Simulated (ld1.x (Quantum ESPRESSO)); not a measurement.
Before and after: RRKJ potential for polonium (Po)

```json
{
  "Element": "polonium (Po)",
  "Generator": "ld1.x (Quantum ESPRESSO) 7.5",
  "Type": "norm-conserving RRKJ (Kleinman–Bylander form)",
  "Functional": "PBEsol",
  "Relativity": "scalar-relativistic",
  "Frozen core": "[Xe] 4f14 5d10",
  "Valence charge": "6",
  "Reference configuration": "6s2 6p3.5 (charge +0.5)",
  "Partial waves": "6p (bound): rc 1.90 bohr; 6s (bound): rc 1.80 bohr",
  "Local potential": "the s channel",
  "Core correction": "a·sin(br)/r model core inside 0.90 bohr"
}
```

Change: core correction none.

Cutoffs: the cutoffs (Ry, on a coarse ladder) from which the occupation-weighted sum of valence levels, in a spherical-Bessel basis at the reference potential, stays within 10 and 1 mRy of its value at 400 Ry; they do not see the model core or the augmentation charge, which bear on the density cutoff. Errors are all-electron minus pseudo energies relative to the spin-unpolarised reference configuration.

Question: What does the change do?

Answer: The potential gets neither clearly harder nor softer (30 Ry and 50 Ry → 30 Ry and 50 Ry); both files keep a bound ghost (d); of the 7 tests that both files solve, the error grows in 1 and shrinks in 5 by more than 15 % and 0.3 meV (median size 20.3 → 5.7 meV).

```csv
quantity,base,changed
"cutoff, loose",30 Ry,30 Ry
"cutoff, tight",50 Ry,50 Ry
bound ghosts,d,d
"error for 6s2 6p4, meV [ΔE -3.70 eV]",+1.0,+1.2
"error for 6s2 6p3, meV [ΔE 5.55 eV]",-4.3,-3.6
"error for 6s2 6p2, meV [ΔE 22.60 eV]",-38,-24
"error for 6s1 6p5, meV [ΔE 7.79 eV]",-20,+5.7
"error for 6s2 6p4.3, meV [ΔE -5.09 eV]",+1.0,+1.3
"error for 6s2 6p1, meV [ΔE 48.16 eV]",-145,-63
"error for 6s0 6p6, meV [ΔE 19.61 eV]",-90,+32
s: phases at 2.04 bohr within 0.05 rad from the reference energy up to (Ry; the scan ends near 5),4.0,4.0
p: phases at 2.04 bohr within 0.05 rad from the reference energy up to (Ry; the scan ends near 5),4.1,4.1
```

 A true bound ghost makes a file unfit for plane-wave use even where its test errors are small: the radial tests pick states by their node count and pass the ghost by.

The phases are scanned on a grid, which can step over a narrow ghost, so a range of agreement may be shorter than given.

Run times: of two timed runs behind this, the shorter took 1.2 s of wall time and the longer 2.9 s, on one thread (processor not recorded).
